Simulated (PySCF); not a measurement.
Constitutional and geometric isomers with formula C2H8OSi. All species are isolated molecules in the gas phase. One relaxed conformer stands for each flexible species; it need not be the lowest. Strings in code marks are SMILES.

The HOMO from two functionals at the same geometries (r2SCAN-D4/def2-TZVP), both in PySCF: PBE-D3(BJ)/def2-TZVP and r2SCAN-D4/def2-TZVP. 

```
species                                                     PBE-D3(BJ)/def2-TZVP (eV)
----------------------------------------------------------  -------------------------
`C[C@@H](O)[SiH3]` (Si–C–O–H torsion 178°)                                      -6.36
`C[SiH2]CO` (C–Si–C–O torsion 173°, Si–C–O–H torsion -54°)                      -5.89
`OCC[SiH3]` (H–O–C–C torsion -62°, O–C–C–Si torsion -49°)                       -6.41
`C[SiH](C)O` (C–Si–O–H torsion 68°)                                             -6.72
```

**Question.** What does r2SCAN-D4/def2-TZVP give for each?

**Answer.** 
- `C[C@@H](O)[SiH3]` (Si–C–O–H torsion 178°): -6.70
- `C[SiH2]CO` (C–Si–C–O torsion 173°, Si–C–O–H torsion -54°): -6.20
- `OCC[SiH3]` (H–O–C–C torsion -62°, O–C–C–Si torsion -49°): -6.75
- `C[SiH](C)O` (C–Si–O–H torsion 68°): -7.06
Over these rows, drawn at random from the members with no instability flagged (it was tested for open shells, ions and some series alone), PBE minus r2SCAN-D4: mean +0.33 eV, from +0.31 eV to +0.35 eV.
